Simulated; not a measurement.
The dysprosium ion Dy2+, 64 electrons, occupied as [Xe] 4f9 6p1 (not the ground configuration). All-electron calculation, scalar-relativistic Kohn-Sham, revPBE, spin-polarised, spherical densities, finite nucleus; open shells are filled with parallel spins first (spin-orbit coupling, left out, can overturn this in heavy ions); Fermi nuclear charge, rms radius 5.2218 fm. Program: a radial shooting solver on a logarithmic mesh with Libxc functionals.

Normalised radial functions P(r) = r R(r), r in bohr:

```
   r/bohr * 5s up, o 5p up, + 4f down (the largest magnitude, 1.11, reaches the edge; | marks zero, & curves that meet)
 0.003046                             &  *
 0.003545                             &  *
 0.004128                             &  *
 0.004844                             &  *
 0.005639                             &   *
 0.006564                             +o  *
 0.007642                             +o  *
 0.008968                             +o  *
  0.01044                             +o  *
  0.01215                             + o *
  0.01415                             + o *
  0.01647                             + o*
  0.01933                             + *o
   0.0225                             +*  o
   0.0262                             &   o
   0.0305                           * +    o
  0.03579                          *  +    o
  0.04167                        *    +     o
  0.04851                       *     +     o
  0.05647                       *     +    o
  0.06574                       *     |+  o
  0.07714                        *    |+o
  0.08981                          *  o +
   0.1046                           o |*+
   0.1217                        o    |   &
   0.1428                      o      |    +  *
   0.1663                     o       |      + *
   0.1936                      o      |        *+
   0.2254                        o    |     *      +
   0.2623                            o*               +
   0.3079                       *     |    o              +
   0.3584                 *           |        o             +
   0.4172               *             |           o            +
   0.4857                 *           |          o               +
     0.57                        *    |      o                   +
   0.6636                             |o  *                     +
   0.7725                      o      |            *          +
   0.8994              o              |                    &
    1.047         o                   |                 +      *
    1.229      o                      |              +         *
     1.43      o                      |           +         *
    1.665         o                   |        +       *
    1.939             o               |     +     *
    2.275                  o          |   +  *
    2.648                      o      |  +*
    3.083                         o   | &
    3.589                           o |&
    4.178                            o*+
    4.903                             &
    5.708                             &
    6.645                             &
    7.736                             &
    9.079                             &
    10.57                             &
     12.3                             &
```

5s up: eigenvalue -71.690 eV, 4 radial nodes at r = 0.0256, 0.101, 0.265, 0.626 bohr, <r> = 1.27 bohr, 90 % of the charge inside 1.82 bohr. 5p up: eigenvalue -46.850 eV, 3 radial nodes at r = 0.0911, 0.267, 0.671 bohr, <r> = 1.47 bohr, 90 % of the charge inside 2.15 bohr. 4f down: eigenvalue -24.683 eV, 0 radial nodes, <r> = 0.825 bohr, 90 % of the charge inside 1.42 bohr.

The calculation behind this needed 0.49 s of wall time on one thread (processor not recorded).
